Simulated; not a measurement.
Results of a calculation; reference values are marked as such.
Task: A nucleus of charge 98.8 with 98 electrons, 98 electrons, occupied as [Rn] 5f10 7s2. Code: a radial shooting solver on a logarithmic mesh with Libxc functionals. Model: Dirac Kohn-Sham, PBE, spin-unpolarised, spherical densities, point nucleus; open shells are shared between the two j in proportion to 2j + 1.

Spin-orbit splittings of the eigenvalues, e(l+1/2) - e(l-1/2), with zeta = 2 splitting/(2l+1) and mean radii in bohr:

| shell | occ. | splitting (eV) | zeta (eV) | <r> j=l-1/2 | <r> j=l+1/2 |
|---|---|---|---|---|---|
| 2p | 6 | 5500 | 3666 | 0.04038 | 0.05160 |
| 3p | 6 | 1291 | 860.7 | 0.1233 | 0.1433 |
| 3d | 10 | 249.9 | 99.95 | 0.1231 | 0.1288 |
| 4p | 6 | 348.6 | 232.4 | 0.2818 | 0.3202 |
| 4d | 10 | ? | ? | 0.3142 | 0.3253 |
| 4f | 14 | 17.13 | 4.895 | 0.3087 | 0.3140 |
| 5p | 6 | 89.29 | 59.53 | 0.5987 | 0.6795 |
| 5d | 10 | 13.25 | 5.299 | 0.7448 | 0.7724 |
| 5f | 10 | 1.834 | 0.5241 | 1.105 | 1.142 |
| 6p | 6 | 14.20 | 9.464 | 1.417 | 1.683 |

Estimate the 4d splitting.

Result: 62.17 eV (zeta = 24.87 eV).

Time and hardware: the calculation behind this took 0.22 s (wall time) on one thread (processor not recorded).
